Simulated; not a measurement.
Sg4+, 102 electrons, occupied as [Xe] 4f14 5d10 5f14 6s1 6p6 6d3 (not the ground configuration).

All-electron calculation, scalar-relativistic Kohn-Sham, PBE, spin-polarised, spherical densities, point nucleus; open shells are filled with parallel spins first (spin-orbit coupling, left out, can overturn this in heavy ions). Program: a radial shooting solver on a logarithmic mesh with Libxc functionals.

Energy parts (eV):
| part | energy |
|---|---|
| total | -1102816.39 |
| kinetic | 1412267.46 |
| electron-nucleus | -2893095.88 |
| Hartree | 394714.23 |
| exchange-correlation | -16702.20 |

Orbitals (lengths in bohr, moments of r in powers of bohr; <r^-3> diverges for s and p1/2):
orbital,occ.,eigenvalue (eV),<r^-3>
1s up,1,-166582.1,-
1s down,1,-166581.9,-
2s up,1,-33058.22,-
2s down,1,-33058.05,-
2p up,3,-25644.37,89430
2p down,3,-25644.22,89430
3s up,1,-8745.064,-
3s down,1,-8744.971,-
3p up,3,-6752.699,22980
3p down,3,-6752.607,22980
3d up,5,-5424.755,2178
3d down,5,-5424.630,2178
4s up,1,-2446.071,-
4s down,1,-2445.899,-
4p up,3,-1801.163,6500
4p down,3,-1800.985,6500
4d up,5,-1295.074,576.0
4d down,5,-1294.870,576.1
4f up,7,-803.6670,134.5
4f down,7,-803.4747,134.5
5s up,1,-628.2649,-
5s down,1,-627.9074,-
5p up,3,-418.0447,1766
5p down,3,-417.6970,1766
5d up,5,-239.2779,134.6
5d down,5,-238.8068,134.8
6s up,1,-136.6338,-
6s down,0,-134.8301,-
6p up,3,-84.3836,312.0
6p down,3,-81.9096,317.8
5f up,7,-75.4117,20.02
5f down,7,-74.4050,20.31
6d up,3,-43.0494,14.86
6d down,0,-40.3279,14.73

The highest occupied level is 6d up at -43.049 eV. The configuration is held as typed, so some empty levels lie below it. Summed over all electrons, <r^2> = 47.31 bohr^2, which gives a Langevin (diamagnetic) susceptibility term of -37.5 x 10^-6 cm^3/mol.

Run on one thread of a shared host, so times are rough (Arm Neoverse V2): 0.38 s of CPU time, 0.38 s wall, 15 iterations on 2516 mesh points.
